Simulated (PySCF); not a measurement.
A PySCF script (with the pyscf-properties extension) for the NMR shieldings of 2-Bromo-1,1,1,2-Tetrafluoroethane, C₂HBrF₄, on a GFN2-xTB geometry:

```python
import basis_set_exchange as bse
import numpy as np
from pyscf import gto, dft
from pyscf.prop import nmr

atoms = """
F     0.885040    1.231968   -0.932479
C     0.660784    0.386616    0.088352
Br    1.994944   -1.018282    0.075930
C    -0.733068   -0.240165   -0.052133
F    -0.871962   -0.940205   -1.170528
F    -0.981098   -1.053595    0.976335
F    -1.676155    0.705823   -0.044027
H     0.730571    0.937254    1.033986
"""
names = dict.fromkeys(["F", "C", "Br", "H"], "pcSseg-1")
basis = {el: gto.basis.parse(bse.get_basis(n, elements=[el], fmt="nwchem")) for el, n in names.items()}
mol = gto.M(atom=atoms, basis=basis, charge=0, verbose=0)
mf = dft.RKS(mol, xc="PBE0")
mf.grids.level = 2
mf.grids.alignment = dft.numint.BLKSIZE   # the property module wants whole blocks of grid points
mf.conv_tol = 1e-9
mf.kernel()

calc = nmr.RKS(mf)   # GIAO
C = mf.mo_coeff
Co = C[:, mf.mo_occ > 0]
resp = mf.gen_response(singlet=True, hermi=2)
def vind(x):   # induced exchange potential for any number of trial vectors
    d = np.einsum("pi,xij,qj->xpq", C, 2 * x.reshape(-1, C.shape[1], Co.shape[1]), Co, optimize=True)
    return np.einsum("xpq,pi,qj->xij", resp(d - d.transpose(0, 2, 1)), C, Co, optimize=True).ravel()
mo1, _ = nmr.rhf.solve_mo1(calc, with_cphf=vind)
sigma = calc.kernel(mo1)
for i, s in enumerate(sigma):   # ppm
    print("%2d %-2s %9.2f" % (i, mol.atom_pure_symbol(i), np.trace(s) / 3))
```

Q: What does it print?

A: 
```
 0 F     351.64
 1 C      81.29
 2 Br   2018.00
 3 C      57.21
 4 F     270.84
 5 F     259.42
 6 F     266.06
 7 H      25.07
```

These numbers come from an equivalent density-fitted implementation of the same equations, which agrees with the script to about 0.01 ppm for H and up to a few tenths of a ppm for heavy atoms, so last digits may differ.

Relativistic effects, spin–orbit coupling among them, are left out; they matter for Br and for the light atoms bonded to it.

Size and cost of the density-fitted run: 148 basis functions, 14 s wall time on 1 thread of an Arm Neoverse V1, shared host.
